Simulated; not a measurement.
Program: an electronic-structure code. Geometries: PBE0-D4/def2-TZVP. ΔE: electronic, gas phase. CCSD(T)/CBS adds triple-zeta CCSD(T) − MP2 to the extrapolated MP2 energy (def2 sets, frozen cores). DFT in def2-TZVPP. One conformer a species, not always the lowest.

`OB(O)c1ccsc1` + silanol → `OB(O)O[SiH3]` + thiophene  (ligand exchange at a B–C bond)

`OB(O)c1ccsc1`:

Cartesian coordinates in Å:
```
O 1.643 1.569 1.125
B 0.856 1.220 0.069
O 0.843 2.051 -1.019
C 0.024 -0.091 0.163
C -0.854 -0.620 -0.829
C -1.446 -1.790 -0.462
S -0.945 -2.269 1.097
C 0.057 -0.908 1.264
H 2.112 2.393 0.964
H 0.271 1.751 -1.728
H -1.048 -0.156 -1.789
H -2.145 -2.391 -1.023
H 0.633 -0.758 2.165
```

`O[SiH3]`:

Cartesian coordinates in Å:
```
O 0.479 1.112 -0.421
Si -0.235 -0.226 0.223
H 1.148 0.982 -1.094
H -0.939 -1.028 -0.816
H -1.210 0.273 1.219
H 0.758 -1.113 0.889
```

`OB(O)O[SiH3]`:

Z-matrix (Å, degrees):
```
Si
O 1 1.653
H 1 1.484 2 110.7
H 1 1.484 2 110.7 3 121.9
H 1 1.482 2 106.3 3 -119.0
B 2 1.365 1 130.1 3 -60.9
O 6 1.366 2 120.9 1 180.0
O 6 1.365 2 119.4 1 -0.0
H 7 0.960 6 112.1 2 0.0
H 8 0.960 6 112.6 2 180.0
```

`c1ccsc1`:

```xyz
9

C    -0.796    0.507    0.314
C     0.608    0.671    0.410
C     1.294   -0.332   -0.208
S     0.235   -1.472   -0.905
C    -1.142   -0.618   -0.376
H    -1.518    1.192    0.737
H     1.089    1.497    0.917
H     2.362   -0.459   -0.290
H    -2.132   -0.986   -0.599
```

| level | ΔE (kcal/mol) |
| --- | --- |
| PBE-D4 | -22.5 |
| r2SCAN | -25.2 |
| PBE0 | -24.5 |
| HF/def2-TZVPP | -30.4 |
| HF/def2-QZVPP | -30.6 |
| SCS-MP2/def2-QZVPP | -25.1 |
| HF/CBS(def2) | -30.6 |
| MP2/CBS(def2) | -24.0 |

**Question.** What does CCSD(T)/CBS give? (An estimate is asked.)

**Answer.** Computed: -24.8 kcal/mol. The listed levels differ from it by 2.3, -0.4, 0.3, -5.6, -5.8, -0.3, -5.8, 0.8 kcal/mol.

Largest T1 diagnostic among the species: 0.013.

The D4 term adds +0.9 kcal/mol with B3LYP and +0.6 kcal/mol with PBE0; it sums over pairs of atoms, weighted by their polarisabilities, and B3LYP, whose exchange is more repulsive, gets the larger term. In def2-TZVPP, CCSD(T) changes the Hartree–Fock value by +5.5 kcal/mol (the triples alone add +1.0 kcal/mol) and MP2 changes it by +6.3 kcal/mol.

B3LYP here is the variant with VWN-RPA as its local correlation; programs differ in this.

CCSD(T)/CBS has its own doubt, a few kJ/mol and more with outer-core shells, so smaller differences from it don't rank the levels.

Wall-clock times of runs on species here (6 to 13 atoms): PBE-D4/def2-TZVPP single point (4 runs), 1.1 to 3.5 s each on 2 to 4 threads, plus one NVIDIA H100 GPU for one of the runs; MP2/def2-QZVPP single point (4 runs), 4.3 to 18 s each on 2 to 4 threads, plus one NVIDIA H100 GPU for one of the runs; PBE0-D4/def2-TZVP relaxation (4 runs), 6 to 23 s each on 2 to 4 threads, plus one NVIDIA H100 GPU for one of the runs; PBE0-D4/def2-TZVP vibrational analysis (3 runs), 22 s to 1.9 min each on 2 to 4 threads. They ran on various AMD EPYC and Arm Neoverse processors (where recorded). Some hosts and some GPUs were shared, so the times are rough. The program was a development build.
